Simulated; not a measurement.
Tc III, configuration [Kr] 4d5. All-electron calculation, scalar-relativistic Kohn-Sham, PBE, spin-unpolarised, spherical densities, point nucleus. Program: a radial shooting solver on a logarithmic mesh with Libxc functionals.

Local quantities along the radius. ELF = 1/(1 + alpha^2) is the electron localisation function; alpha = (tau - tau_W)/tau_unif compares the Pauli kinetic energy density with that of the uniform gas. tau is taken from the large components.

r (bohr)    ELF    alpha
0.002798  0.999  0.02350
0.003732  0.999  0.02577
0.004978  0.999  0.02959
0.006693  0.999  0.03620
0.008927  0.998  0.04741
0.01191   0.995  0.06813
0.01601   0.988   0.1118
0.02135   0.958   0.2088
0.02848   0.834   0.4466
0.03798   0.514   0.9723
0.05106   0.309    1.494
0.0681    0.444    1.119
0.09083   0.708   0.6419
0.1221    0.753   0.5728
0.1629    0.474    1.054
0.2172    0.296    1.541
0.2898    0.611   0.7977
0.3896    0.778   0.5346
0.5196    0.560   0.8865
0.693     0.183    2.110
0.9317    0.594   0.8267
1.243     0.749   0.5783
1.657     0.518   0.9652
2.211     0.187    2.082
2.972     0.043    4.746
3.964     0.006    13.17
5.287     0.000    62.59
7.108     0.000    695.7

On this mesh the ELF has minima near r = 0.051, 0.22, 0.69 bohr, which separate the shells, and maxima near 0.10 (0.76), 0.39 (0.78), 1.2 (0.75).

The run behind this took 0.11 s (wall time) on one thread of Arm Neoverse V2. The host was shared, so the time is rough.
